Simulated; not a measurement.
The table gives one normalised radial function P(r) = r R(r) (large component) of Po2+ in [Xe] 4f14 5d8 6s2 6p4 (r in bohr). Method: Dirac Kohn-Sham, PBE, spin-unpolarised, spherical densities, finite nucleus; open shells are shared between the two j in proportion to 2j + 1; Fermi nuclear charge, rms radius 5.5628 fm; computed with a radial shooting solver on a logarithmic mesh with Libxc functionals.

r           P
0.003095   0.0057
0.004194   0.0098
0.005639   0.0161
0.007642   0.0263
0.01027    0.0411
0.01392    0.0623
0.01887    0.0883
0.02537    0.1132
0.03439    0.1259
0.04623    0.1065
0.06266    0.0363
0.08424   -0.0730
0.1142    -0.1662
0.1535    -0.1418
0.208      0.0388
0.2797     0.2277
0.3791     0.1899
0.5096    -0.1100
0.6907    -0.3769
0.9286    -0.2598
1.258      0.2154
1.692      0.6500
2.293      0.7491
3.083      0.5220
4.178      0.2244
5.618      0.0573
7.613      0.0068

Which n and l does it have? It may be an empty orbital.

Answer. n = 6, l = 1: the number of nodes gives n - l - 1 = 4, the rise at small r points to l (this Dirac orbital starts outside the nucleus as r^gamma with gamma = sqrt((l + 1)^2 - (Z/c)^2) = 1.90; the j = 3/2 orbital of l + 1 starts with the same power, but with a smaller coefficient, and then steepens), and the extent must fit the shell. The curve is that of 6p3/2; the two j differ most near the nucleus, where j = l - 1/2 has the larger amplitude, and in heavy atoms j = l - 1/2 is also the more compact. 6p3/2: eigenvalue -23.230 eV, 4 radial nodes at r = 0.0697, 0.197, 0.464, 1.11 bohr, <r> = 2.38 bohr, 90 % of the charge inside 3.44 bohr.

Cost: the calculation behind this took 0.22 s of wall time on one thread (processor not recorded).
